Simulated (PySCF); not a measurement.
Computed with ωB97X-D3(BJ)/def2-TZVP // PBE0-D3(BJ)/def2-SVP (PySCF). Gas-phase values, no solvent. 

Reference species (SMILES): `c1ccc2occc2c1` (neutral, multiplicity 1).

```yaml
hole reorganisation energy (four-point): 0.392 eV
S1 oscillator strength: 0.043
HOMO–LUMO gap: 9.87 eV
```

After one change: the hole reorganisation energy (four-point) falls by 0.009 eV; the S1 oscillator strength stays essentially unchanged; the HOMO–LUMO gap drops by 0.23 eV.

Problem. Which change was made? The new species is one of these.
A) `O=S1(=O)C=Cc2ccccc21`
B) `c1ccc2[nH]ccc2c1`
C) `CB1C=Cc2ccccc21`
D) `[CH]1=Cc2cccc[c]2[GaH]1`

Solution. B, `c1ccc2[nH]ccc2c1`
